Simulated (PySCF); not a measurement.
**Steps of a relaxation of Yb(Cp)(OCH3)2**

Yb(Cp)(OCH3)2 (singlet in the valence; each metal's 4f electrons, 13 of them, lie in its core potential, out of spins and levels). PySCF 2.14.0, RKS PBE0, Yb lcecp-1-SVP with ECP59, C def2-SVP, H def2-SVP, O def2-SVP; non-relativistic Hamiltonian with scalar-relativistic core potentials where named; density fitting; no spin-orbit coupling. Origin of the start: template. Columns: position (Å) and force (eV/Å). Energies are counted from the last step; some of the 17 steps are shown. Forces carry noise of the integration grid, about 0.01 to 0.03 eV/Å.

Run from Python with OMP_NUM_THREADS=4. Where DIIS fails, smearing, a level shift and second-order steps follow.
It took 3.9 min on 4 threads of Arm Neoverse V1, on a shared host, from the converged density of the start.

```xyz
21
step 0  E = 0.393 eV
Yb    0.0000    0.0000   -0.1027     0.00   -0.02   -3.27
C     0.0000    1.2100    2.1050     0.00   -0.27    0.38
C    -1.1508    0.3739    2.1050     0.11   -0.12    0.64
C    -0.7112   -0.9789    2.1050     0.01    0.26    0.47
C     0.7112   -0.9789    2.1050    -0.01    0.26    0.47
C     1.1508    0.3739    2.1050    -0.11   -0.12    0.64
H     0.0000    2.3000    2.1549     0.00    0.01   -0.06
H    -2.1874    0.7107    2.1549     0.02   -0.02   -0.11
H    -1.3519   -1.8607    2.1549    -0.01    0.02   -0.08
H     1.3519   -1.8607    2.1549     0.01    0.02   -0.08
H     2.1874    0.7107    2.1549    -0.02   -0.02   -0.11
O     1.5018    0.0000   -1.4445     0.79    0.00   -0.03
C     2.5532    0.0000   -2.3840    -1.45    0.00    1.39
H     2.4818    0.8900   -3.0091     0.14    0.34   -0.41
H     3.5088    0.0000   -1.8597     0.60    0.00    0.01
H     2.4818   -0.8900   -3.0091     0.14   -0.34   -0.41
O    -1.5018    0.0000   -1.4445    -0.79    0.00   -0.03
C    -2.5532    0.0000   -2.3840     1.45    0.00    1.39
H    -2.4818   -0.8900   -3.0091    -0.14   -0.34   -0.41
H    -3.5088    0.0000   -1.8597    -0.60    0.00    0.01
H    -2.4818    0.8900   -3.0091    -0.14    0.34   -0.41
```

```xyz
21
step 5  E = 0.022 eV
Yb    0.0000    0.0033   -0.2454     0.00   -0.02    0.08
C     0.0000    1.2045    2.1157     0.00    0.00   -0.05
C    -1.1489    0.3716    2.1269     0.02   -0.01   -0.06
C    -0.7111   -0.9728    2.1170     0.00    0.01   -0.06
C     0.7111   -0.9728    2.1170     0.00    0.01   -0.06
C     1.1489    0.3716    2.1269    -0.02   -0.01   -0.06
H     0.0000    2.2955    2.1476     0.00    0.01    0.02
H    -2.1859    0.7071    2.1292    -0.02    0.01    0.02
H    -1.3541   -1.8537    2.1341    -0.01   -0.01    0.02
H     1.3541   -1.8537    2.1341     0.01   -0.01    0.02
H     2.1859    0.7071    2.1292     0.02    0.01    0.02
O     1.6254    0.0005   -1.4074     0.02    0.01    0.01
C     2.6382   -0.0008   -2.3428    -0.01    0.00    0.02
H     2.5896    0.8881   -3.0015     0.01    0.00    0.00
H     3.6395   -0.0020   -1.8712     0.02    0.00    0.02
H     2.5876   -0.8897   -3.0014     0.01    0.00    0.00
O    -1.6254    0.0005   -1.4074    -0.02    0.01    0.01
C    -2.6382   -0.0008   -2.3428     0.01    0.00    0.02
H    -2.5876   -0.8897   -3.0014    -0.01    0.00    0.00
H    -3.6395   -0.0020   -1.8712    -0.02    0.00    0.02
H    -2.5896    0.8881   -3.0015    -0.01    0.00    0.00
```

```xyz
21
step 11  E = 0.002 eV
Yb    0.0000   -0.0168   -0.3334     0.00    0.01   -0.08
C     0.0000    1.2026    1.9897     0.00    0.02    0.02
C    -1.1488    0.3700    2.0077     0.00    0.00    0.01
C    -0.7112   -0.9740    2.0062     0.00   -0.01    0.02
C     0.7112   -0.9740    2.0062     0.00   -0.01    0.02
C     1.1488    0.3700    2.0077     0.00    0.00    0.01
H     0.0000    2.2939    2.0168     0.00    0.00    0.00
H    -2.1860    0.7060    2.0118     0.00    0.00    0.00
H    -1.3545   -1.8548    2.0326     0.00    0.00    0.00
H     1.3545   -1.8548    2.0326     0.00    0.00    0.00
H     2.1860    0.7060    2.0118     0.00    0.00    0.00
O     1.6730   -0.0035   -1.4326    -0.02   -0.01   -0.01
C     2.8072    0.0029   -2.2144     0.04    0.00   -0.02
H     2.8495    0.8926   -2.8737     0.00   -0.01    0.02
H     3.7346    0.0061   -1.6063    -0.04    0.00    0.00
H     2.8573   -0.8852   -2.8757     0.00    0.02    0.02
O    -1.6730   -0.0035   -1.4326     0.02   -0.01   -0.01
C    -2.8072    0.0029   -2.2144    -0.04    0.00   -0.02
H    -2.8573   -0.8852   -2.8757     0.00    0.02    0.02
H    -3.7346    0.0061   -1.6063     0.04    0.00    0.00
H    -2.8495    0.8926   -2.8737     0.00   -0.01    0.02
```

Q: Where does the relaxation end?

A: It converges at step 16 in Cs:
```xyz
21
step 16  E = 0
Yb    0.0000   -0.0237   -0.3659
C     0.0000    1.2021    1.9587
C    -1.1487    0.3692    1.9791
C    -0.7112   -0.9752    1.9838
C     0.7112   -0.9752    1.9838
C     1.1487    0.3692    1.9791
H     0.0000    2.2935    1.9832
H    -2.1860    0.7050    1.9844
H    -1.3547   -1.8557    2.0166
H     1.3547   -1.8557    2.0166
H     2.1860    0.7050    1.9844
O     1.6745   -0.0117   -1.4606
C     2.8461    0.0046   -2.1858
H     2.9137    0.8962   -2.8390
H     3.7391    0.0132   -1.5305
H     2.9351   -0.8815   -2.8440
O    -1.6745   -0.0117   -1.4606
C    -2.8461    0.0046   -2.1858
H    -2.9351   -0.8815   -2.8440
H    -3.7391    0.0132   -1.5305
H    -2.9137    0.8962   -2.8390
```

Q: How did the contacts change?

A: 
| contact | start (Å) | end (Å) |
| --- | --- | --- |
| Yb1–C4 (Cp) | 2.517 | 2.633 |
| Yb1–O12 (OCH3) | 2.014 | 2.001 |
| Yb1–O17 (OCH3) | 2.014 | 2.001 |
| Yb1–C2 (Cp) | 2.517 | 2.628 |


No frequency check is given that shows the relaxed geometry to be a minimum. An lcecp potential fixes the number of 4f electrons, so in runs with it no electron can move into or out of that shell.
